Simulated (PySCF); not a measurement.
Trends in electronic spectra. Level of theory: PySCF 2.14.0, density-fitted response routines, TDDFT B3LYP/def2-SVPD, vertical, gas phase, core orbitals frozen in the response. Geometries: GFN2-xTB; one conformer of each isolated species. Triplets are in the Tamm–Dancoff approximation.

Question: Rank by computed lowest singlet excitation energy, lowest first.
A. `C(#C[SiH3])[SiH3]`
B. `[SiH3][SiH2][SiH2][SiH2]Cl`
C. `N[C@@H]1CC[C@H](S)C1`
D. `C[Si](C)(C)C(F)(F)F`

Answer: C (5.30 eV), A (5.64 eV), B (6.00 eV), D (7.91 eV).

```json
{"SMILES": "N[C@@H]1CC[C@H](S)C1", "S1 (eV)": "5.30", "T1 (eV)": "4.92", "HOMO (eV)": "-6.40", "f (S1)": "0.007", "LUMO (eV)": "0.05", "S1 mainly": "H→L (80%)"}
{"SMILES": "[SiH3]C#C[SiH3]", "S1 (eV)": "5.64", "T1 (eV)": "4.70", "HOMO (eV)": "-7.88", "f (S1)": "0.000", "LUMO (eV)": "-0.66", "S1 mainly": "H-1/H→L/L+1 (≥90%)"}
{"SMILES": "[SiH3][SiH2][SiH2][SiH2]Cl", "S1 (eV)": "6.00", "T1 (eV)": "5.42", "HOMO (eV)": "-8.01", "f (S1)": "0.038", "LUMO (eV)": "-1.10", "S1 mainly": "H→L (90%)"}
{"SMILES": "C[Si](C)(C)C(F)(F)F", "S1 (eV)": "7.91", "T1 (eV)": "7.81", "HOMO (eV)": "-8.67", "f (S1)": "0.000", "LUMO (eV)": "0.02", "S1 mainly": "H→L (99%)"}
```

H and L stand for HOMO and LUMO. A slash joins orbitals within 0.01 eV of each other, whose weights are summed (≥ marks a lower bound).

- `N[C@@H]1CC[C@H](S)C1`: Löwdin shares by element: HOMO sulfur 71%, carbon 12% or more, hydrogen 6% or more; LUMO sulfur 33%, carbon 13% or more, hydrogen 9% or more (atoms not listed hold the other 46%).
- `[SiH3]C#C[SiH3]`: Löwdin shares by element: HOMO (one of a set within 0.03 eV) carbon 76%, silicon 13%; LUMO (one of a set within 0.03 eV) carbon 54%, silicon 29% (atoms not listed hold the other 17%).
- `[SiH3][SiH2][SiH2][SiH2]Cl`: Löwdin shares by element: HOMO silicon 56% or more, chlorine 25% (atoms not listed hold the other 19%); LUMO silicon 62% or more, chlorine 10% (atoms not listed hold the other 28%).
- `C[Si](C)(C)C(F)(F)F`: Löwdin shares by element: HOMO carbon 24% or more, fluorine 24% or more, silicon 17% (atoms not listed hold the other 34%); LUMO carbon 33% or more, silicon 18% (atoms not listed hold the other 49%).

Timing: 4 timed runs behind this (TDDFT B3LYP/def2-SVPD; inputs of 10 to 18 atoms) needed 8.9 to 76 s of wall time each, on one thread (processor not recorded).
